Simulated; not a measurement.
Geometry optimisation, RHF/6-31G* in the program.

input.yaml

```yaml
crystal:
  periodic: [false, false, false]
  atoms:
    - { symbol: Al, position_ang: [0.0, 0.0, 0.0] }
    - { symbol: H, position_ang: [0.0, 0.0, 1.91] }
    - { symbol: H, position_ang: [1.351, 0.0, -0.78] }
    - { symbol: "N", position_ang: [-1.6627, 0.0, -0.96] }
    - { symbol: H, position_ang: [-2.3316, -0.8164, -0.8614] }
    - { symbol: H, position_ang: [-1.9118, 0.8164, -1.5886] }
    - { symbol: O, position_ang: [-0.2602, 1.9567, 0.6559] }
    - { symbol: Al, position_ang: [-1.7608, 2.899, 0.4873] }
    - { symbol: H, position_ang: [-3.0134, 2.2572, -0.1857] }
    - { symbol: H, position_ang: [-1.8235, 4.3665, 1.0126] }
    - { symbol: H, position_ang: [-0.1315, 0.9887, 1.8084] }
basis:
  gaussian: { orbitals: "6-31G*" }
hamiltonian:
  xc: hf
relax:
  f_tol: 0.15
  max_steps: 25
  restrain:
    - { distance: [0, 6], at: 2.98, k: 30.0 }
    - { distance: [10, 1], at: 1.86, k: 30.0 }
    - { distance: [0, 1], at: 1.56, k: 30.0 }
    - { distance: [10, 6], at: 1.01, k: 30.0 }
output:
  orbitals: {}
```

Command:

```bash
$ dft run input.yaml --threads 1 --pin off --max-ram 2048MiB --backend cpu --events-out ev --progress --plain --runs-dir out
```

Problem. Where does it end, and by what steps?

Solution. It did not converge within its limit. The restraints hold the end off the free minimum; the threshold counts their pulls, which the force column leaves out. Restrained pairs: Al1–O7 (2.08 → 2.95 Å), H2–H11 (1.00 → 1.89 Å), Al1–H2 (1.91 → 1.57 Å), O7–H11 (1.51 → 0.97 Å). After 24 steps the energy has fallen by 3.451 eV (the restraints' own energy left out); H10 moved furthest, 1.81 Å.

```csv
step,energy less start (eV),largest force component (eV/Å),accepted
0,0.0000,4.645,yes
1,-0.1435,3.862,yes
2,-1.2102,3.847,yes
3,-1.7495,2.432,yes
4,-2.1327,1.693,yes
5,-2.3774,1.672,yes
6,-2.5007,1.583,yes
7,-2.6087,1.495,yes
8,-2.6738,1.459,yes
9,-2.7262,1.406,yes
10,-2.7641,1.407,yes
11,-2.7903,1.415,yes
12,-2.8003,1.473,yes
13,-2.8067,1.473,yes
14,-2.8302,1.531,yes
15,-2.8632,1.804,yes
16,-2.9250,1.895,yes
17,-3.0494,1.906,yes
18,-3.2370,1.902,yes
19,-3.3824,1.858,yes
20,-3.3232,1.880,no
21,-3.4221,1.794,yes
22,-3.4379,1.671,yes
23,-3.4524,1.612,yes
24,-3.4514,1.684,yes
```

```xyz
11
Properties=species:S:1:pos:R:3
Al 0.090 -0.139 -0.084
H -0.071 -0.349 1.459
H 1.281 -0.495 -1.041
N -1.444 0.686 -0.782
H -2.293 0.162 -0.672
H -1.385 0.970 -1.741
O -0.499 2.245 1.555
Al -1.827 2.394 0.418
H -3.282 1.996 0.961
H -1.662 3.596 -0.616
H -0.451 1.403 2.041
```

Time of the run: 48 s on 1 thread of AMD EPYC 7R43 64-Core Processor (Zen 3), with other jobs on the host, peak memory 0.17 GiB.
